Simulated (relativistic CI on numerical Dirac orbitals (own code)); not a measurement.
## Slater and spin-orbit integrals, Rf⁵⁴⁺

Calculated at this level of theory: Dirac-Coulomb-Breit CI, KLI orbitals optimised for each configuration, model QED, unscaled Slater integrals (own radial code, finite nucleus).

Slater integrals F^k, G^k are unscaled and averaged over j, outside the closed core [Ar] 3d10; ζ comes from projecting the Hamiltonian with its Breit term on Σ l·s of the shell.

- 4s²4p⁶4d¹⁰4f⁴: F^2(4f,4f) = 424300, F^4(4f,4f) = 278710, F^6(4f,4f) = 204540, ζ(4f) = 67451 cm⁻¹; <r>(4f) = 0.2516, <r^2>(4f) = 0.07175 (bohr units).
- 4s²4p⁶4d¹⁰4f³5s: F^2(4f,4f) = 426660, F^4(4f,4f) = 280350, F^6(4f,4f) = 205780, ζ(4f) = 68333, G^3(4f,5s) = 56245 cm⁻¹; <r>(4f) = 0.2504, <r^2>(4f) = 0.07105, <r>(5s) = 0.443, <r^2>(5s) = 0.2196 (bohr units).
- 4s²4p⁵4d¹⁰4f⁵: ζ(4p) = 2.8757e+06, F^2(4f,4f) = 423750, F^4(4f,4f) = 278320, F^6(4f,4f) = 204250, F^2(4p,4f) = 377260, G^2(4p,4f) = 294620, G^4(4p,4f) = 217170, ζ(4f) = 66895 cm⁻¹; <r>(4p) = 0.2679, <r^2>(4p) = 0.0818, <r>(4f) = 0.2519, <r^2>(4f) = 0.07192 (bohr units).

Averages of the first 10 configurations, taken without configuration mixing, which lowers the lowest level and can move excited configurations by several eV; other configurations of the list can lie among them:

| Configuration | Parity | States | Average energy above the lowest level (eV) |
| --- | --- | --- | --- |
| 4s²4p⁶4d¹⁰4f⁴ | even | 1001 | 78.4 |
| 4s²4p⁶4d¹⁰4f³5s | odd | 728 | 652.4 |
| 4s²4p⁵4d¹⁰4f⁵ | even | 12012 | 1077.5 |
| 4s²4p⁶4d¹⁰4f²5s² | even | 91 | 1244.9 |
| 4s4p⁶4d¹⁰4f⁵ | odd | 4004 | 1646.5 |
| 4s²4p⁶4d¹⁰4f²5s5p | odd | 1092 | 1480.7 |
| 4s²4p⁶4d¹⁰4f³5d | odd | 3640 | 1135.1 |
| 4s²4p⁶4d⁹4f³5s² | odd | 3640 | 1671.7 |
| 4s²4p⁶4d¹⁰4f²5p² | even | 1365 | 1726.1 |
| 4s²4p⁶4d¹⁰4f³6s | odd | 728 | 1576.2 |

Time and hardware: the calculation behind this took 1.3 s on one thread (processor not recorded).
